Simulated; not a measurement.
`C[SiH](N)[GeH3]` + H–F → `C[SiH](F)[GeH3]` + NH₃  (ligand exchange at the Si–N bond)

Isolated molecules relaxed with PBE0-D4/def2-TZVP; ΔE leaves out vibrations. CCSD(T)/CBS is the MP2 limit (def2-TZVPP, def2-QZVPP) plus CCSD(T) − MP2 in def2-TZVPP, frozen cores. This one scheme is used for every species. DFT in def2-TZVPP. For Ge outer-core shells are correlated without core-valence functions, which leaves a few kJ/mol of doubt a bond. Scalar relativity is left out up to krypton. Each species was taken in one conformer, which may not be the lowest.

| level | ΔE (kJ/mol) |
| --- | --- |
| PBE-D4 | -82.6 |
| BLYP-D4 | -89.0 |
| r2SCAN | -91.6 |
| MP2/def2-TZVPP | -82.3 |

Task: What does CCSD(T)/CBS give? (An estimate is asked.)

Result: the program gave: -84.9 kJ/mol. The listed levels differ from it by 2.3, -4.1, -6.7, 2.6 kJ/mol.

Largest T1 diagnostic among the species: 0.012.

The D4 term adds +7.1 kJ/mol with B3LYP and +4.0 kJ/mol with PBE0; it sums over pairs of atoms, weighted by their polarisabilities, and B3LYP, whose exchange is more repulsive, gets the larger term. Leaving LDA and LC-ωPBE aside and taking each functional with its dispersion term where it has one, the values, not all of them listed here, spread over 17.6 kJ/mol, from B97M-V to revPBE-D4. LDA lies +7.5 kJ/mol from PBE without D4. In def2-TZVPP, CCSD(T) changes the Hartree–Fock value by +16.7 kJ/mol (the triples alone add +2.3 kJ/mol) and MP2 changes it by +19.9 kJ/mol.

CCSD(T)/CBS has its own doubt, a few kJ/mol and more with outer-core shells, so smaller differences from it don't rank the levels.

B3LYP here is the variant with VWN-RPA as its local correlation; programs differ in this.

Wall-clock times of runs on species here (2 to 13 atoms): revPBE-D4/def2-TZVPP single point (4 runs), 0.15 to 3.2 s each; PBE-D4/def2-TZVPP single point (4 runs), 0.2 to 3.1 s each; PBE0-D4/def2-TZVP relaxation (4 runs), 0.76 to 28 s each; PBE0-D4/def2-TZVP vibrational analysis (4 runs), 1.2 s to 3 min each. They ran on 2 to 4 threads of various AMD EPYC and Intel Xeon processors (where recorded). Some hosts were shared, and the program was a development build.
